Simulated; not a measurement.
Np75+, configuration [Ar].

Method: Dirac Kohn-Sham, LDA (Slater exchange, Perdew-Wang correlation), spin-unpolarised, spherical densities, point nucleus; computed with a radial shooting solver on a logarithmic mesh with Libxc functionals.

Energy parts (hartree):
| part | energy |
|---|---|
| total | -21936.2110 |
| kinetic | 28433.7071 |
| electron-nucleus | -52165.5630 |
| Hartree | 2027.3392 |
| exchange-correlation | -231.6942 |

Orbitals (lengths in bohr, moments of r in powers of bohr; r(90%) holds 90 % of the orbital's charge):
| orbital | occ. | eigenvalue (hartree) | r(90%) |
|---|---|---|---|
| 1s1/2 | 2 | -4609.814 | 0.0249 |
| 2s1/2 | 2 | -1054.543 | 0.0872 |
| 2p1/2 | 2 | -1027.838 | 0.0755 |
| 2p3/2 | 4 | -877.1957 | 0.0887 |
| 3s1/2 | 2 | -414.1209 | 0.201 |
| 3p1/2 | 2 | -404.0948 | 0.192 |
| 3p3/2 | 4 | -363.9568 | 0.213 |
| 3d3/2 | 0 | -351.3493 | 0.186 |
| 3d5/2 | 0 | -342.6971 | 0.192 |
| 4s1/2 | 0 | -216.8279 | 0.367 |

The highest occupied level is 3p3/2 at -9903.8 eV. The density falls to 0.001 e/bohr^3 at r = 0.46 bohr. For comparison, the ionisation energy in NIST's Atomic Spectra Database is 9970 eV (theoretical). In exact Kohn-Sham theory the highest level is minus the ionisation energy; the functional's error, spin-orbit coupling or QED terms that a run lacks, the filling of open shells and the uncertainty of a tabulated value can all part the two.

Time and hardware: the run behind this needed 0.09 s on one thread (processor not recorded).
